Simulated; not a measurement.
Species: No+. Configuration: [Rn] 5f12.5 6d1.5 7s0.5 7p0.5 (fractional occupations, a model configuration). Calculated with a radial shooting solver on a logarithmic mesh with Libxc functionals: scalar-relativistic Kohn-Sham, SCAN, spin-polarised, spherical densities, finite nucleus; open shells are filled with parallel spins first (spin-orbit coupling, left out, can overturn this in heavy ions); meta-GGA in the generalised Kohn-Sham scheme; Fermi nuclear charge, rms radius 5.9 fm (estimated from 0.836 A^(1/3) + 0.57 fm).

X-ray form factor f0, the Fourier transform of the density (f0(0) = 101):

| sin(theta)/lambda (1/angstrom) | f0 (electrons) |
|---|---|
| 0.05 | 99.698 |
| 0.1 | 96.396 |
| 0.15 | 92.078 |
| 0.2 | 87.334 |
| 0.25 | 82.474 |
| 0.3 | 77.718 |
| 0.4 | 69.064 |
| 0.5 | 61.838 |
| 0.6 | 55.887 |
| 0.8 | 46.731 |
| 1 | 40.032 |
| 1.25 | 33.751 |
| 1.5 | 28.751 |
| 2 | 21.000 |

Cost: the run behind this took 0.24 s (wall time) on one thread (processor not recorded).
